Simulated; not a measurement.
Species: Cs2+. Configuration: [Kr] 4d10 5s2 5p5 (the NIST ground configuration).

All-electron calculation, non-relativistic Kohn-Sham, PBEsol, spin-polarised, spherical densities, point nucleus; open shells are filled with parallel spins first (spin-orbit coupling, left out, can overturn this in heavy ions); relativity is left out, which matters for an element this heavy. Program: a radial shooting solver on a logarithmic mesh with Libxc functionals.

Energy parts (eV):
part                      energy
total                 -205505.39
kinetic                205427.10
electron-nucleus      -486377.15
Hartree                 80418.92
exchange-correlation    -4974.25

Orbitals (lengths in bohr, moments of r in powers of bohr; r(90%) holds 90 % of the orbital's charge):
[
 {"orbital": "1s up", "occ.": "1", "eigenvalue (eV)": "-34233.91", "<r>": "0.02763", "r(90%)": "0.0491"},
 {"orbital": "1s down", "occ.": "1", "eigenvalue (eV)": "-34233.86", "<r>": "0.02763", "r(90%)": "0.0491"},
 {"orbital": "2s up", "occ.": "1", "eigenvalue (eV)": "-5243.136", "<r>": "0.1187", "r(90%)": "0.182"},
 {"orbital": "2s down", "occ.": "1", "eigenvalue (eV)": "-5243.111", "<r>": "0.1187", "r(90%)": "0.182"},
 {"orbital": "2p up", "occ.": "3", "eigenvalue (eV)": "-4942.409", "<r>": "0.1010", "r(90%)": "0.164"},
 {"orbital": "2p down", "occ.": "3", "eigenvalue (eV)": "-4942.367", "<r>": "0.1010", "r(90%)": "0.164"},
 {"orbital": "3s up", "occ.": "1", "eigenvalue (eV)": "-1101.867", "<r>": "0.3134", "r(90%)": "0.459"},
 {"orbital": "3s down", "occ.": "1", "eigenvalue (eV)": "-1101.824", "<r>": "0.3134", "r(90%)": "0.459"},
 {"orbital": "3p up", "occ.": "3", "eigenvalue (eV)": "-973.8703", "<r>": "0.3035", "r(90%)": "0.454"},
 {"orbital": "3p down", "occ.": "3", "eigenvalue (eV)": "-973.8211", "<r>": "0.3035", "r(90%)": "0.454"},
 {"orbital": "3d up", "occ.": "5", "eigenvalue (eV)": "-735.5115", "<r>": "0.2740", "r(90%)": "0.429"},
 {"orbital": "3d down", "occ.": "5", "eigenvalue (eV)": "-735.4650", "<r>": "0.2740", "r(90%)": "0.429"},
 {"orbital": "4s up", "occ.": "1", "eigenvalue (eV)": "-219.9411", "<r>": "0.7247", "r(90%)": "1.04"},
 {"orbital": "4s down", "occ.": "1", "eigenvalue (eV)": "-219.8469", "<r>": "0.7246", "r(90%)": "1.04"},
 {"orbital": "4p up", "occ.": "3", "eigenvalue (eV)": "-173.8487", "<r>": "0.7521", "r(90%)": "1.10"},
 {"orbital": "4p down", "occ.": "3", "eigenvalue (eV)": "-173.7478", "<r>": "0.7519", "r(90%)": "1.10"},
 {"orbital": "4d up", "occ.": "5", "eigenvalue (eV)": "-94.1375", "<r>": "0.8311", "r(90%)": "1.26"},
 {"orbital": "4d down", "occ.": "5", "eigenvalue (eV)": "-94.0003", "<r>": "0.8301", "r(90%)": "1.25"},
 {"orbital": "5s up", "occ.": "1", "eigenvalue (eV)": "-40.7127", "<r>": "1.772", "r(90%)": "2.54"},
 {"orbital": "5s down", "occ.": "1", "eigenvalue (eV)": "-39.9565", "<r>": "1.772", "r(90%)": "2.55"},
 {"orbital": "5p up", "occ.": "3", "eigenvalue (eV)": "-29.0340", "<r>": "2.001", "r(90%)": "2.91"},
 {"orbital": "5p down", "occ.": "2", "eigenvalue (eV)": "-28.2766", "<r>": "2.007", "r(90%)": "2.92"}
]

The highest occupied level is 5p down at -28.277 eV. The spin density at the nucleus is -0.2572 e/bohr^3 (1s -0.0834, 2s 0.0147, 3s 0.0045, 4s 0.0332, 5s -0.2261). The density falls to 0.001 e/bohr^3 at r = 3.83 bohr. Spin moment in Bohr magnetons: 1.

Cost: the run behind this took 0.11 s of wall time on one thread (processor not recorded).
